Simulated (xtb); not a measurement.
Br$_{3}$In (SMILES [Br][In]([Br])[Br]), singlet, at a GFN2-xTB geometry (such geometries of metal compounds can be far from the true shape); GFN2-xTB (xtb).

This input is right and runs as meant.

Input for xtb:
```
$ xtb mol.xyz --gfn 2 --chrg 0 --uhf 0 --json

# file mol.xyz
4

In    -0.00000000    -0.00000000    -0.00000000
Br    -1.98881671    -1.48844692    -0.19430253
Br     0.00646487     2.22371074    -1.12413895
Br     1.98235183    -0.73526381     1.31844148
```

It converges to -13.63868 Eh.

Edit:
```diff
-$ xtb mol.xyz --gfn 2 --chrg 0 --uhf 0 --json
+$ xtb mol.xyz --gfn 3 --chrg 0 --uhf 0 --json
```

**Question.** Predict the outcome of the edited job.

**Answer.** --gfn 3 names no method. The program accepts it and gives the same energy as the correct input, -13.63868 Eh, so here the slip does no harm.

Edit:
```diff
-$ xtb mol.xyz --gfn 2 --chrg 0 --uhf 0 --json
+$ xtb mol.xyz --gfn 2 --chrg 0 --uhf 0 --charge=0 --json
```

**Question.** What does the program do after this edit?

**Answer.** An option is misspelt. The program ignores the option; the run is otherwise unchanged.

Edit:
```diff
-Br     1.98235183    -0.73526381     1.31844148
+Br    0.89205832   -0.33086871    0.59329867
```

**Question.** Predict the outcome of the edited job.

**Answer.** Atom 4 was placed far too close to atom 1. The run ends without an error, but with the wrong result: 14.84201 Eh against -13.63868 Eh for the correct input (28.48 Eh). Signs: gap 5.64 eV in place of 2.56 eV; gradient norm 119.850 Eh/bohr in place of 0.000 Eh/bohr.

Edit:
```diff
-Br     1.98235183    -0.73526381     1.31844148
+Br    1,98235183   -0.73526381    1.31844148
```

**Question.** Predict the outcome of the edited job.

**Answer.** A coordinate of atom 4 has a decimal comma. The run ends without an error, but with the wrong result: -13.19223 Eh against -13.63868 Eh for the correct input (280.2 kcal/mol). Signs: gap 3.68 eV in place of 2.56 eV; gradient norm 2.142 Eh/bohr in place of 0.000 Eh/bohr.
